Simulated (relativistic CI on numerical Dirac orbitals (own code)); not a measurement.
# Rg5+ (6d6) in a crystal field

Calculated by Dirac-Coulomb-Breit CI, orbitals from a KLI potential per configuration, model QED (radiative potential, 1s self-energy scaled to tabulated hydrogen-like ionisation energies up to Z = 110 and extrapolated), valence Slater integrals scaled by 0.8, one configuration in a parametric crystal field (own radial code). The configuration is assumed, with all valence electrons in the open shell. The configuration is assumed, with all valence electrons in the open shell.

Field parameters in Wybourne normalisation: Td as Oh with Dq negative (B⁴₀ = 21Dq, B⁴₄ = √(5/14) B⁴₀). The field is a parameter set, without covalency.

S is read from ⟨S²⟩ = S(S + 1).

Levels (cm⁻¹, degeneracy): 0 (3), 83 (2), 1879 (1), 2919 (3), 8588 (2), 9511 (3), 18505 (1), 20054 (1), 21832 (3), 24069 (3), 24222 (3), 25623 (2).

Which field gives this pattern?
A. Td, 10Dq = -8950 cm⁻¹
B. Td, 10Dq = -16850 cm⁻¹
C. Td, 10Dq = -12900 cm⁻¹
D. Td, 10Dq = -4950 cm⁻¹

C. Td, 10Dq = -12900 cm⁻¹, ground level with S = 1.25.
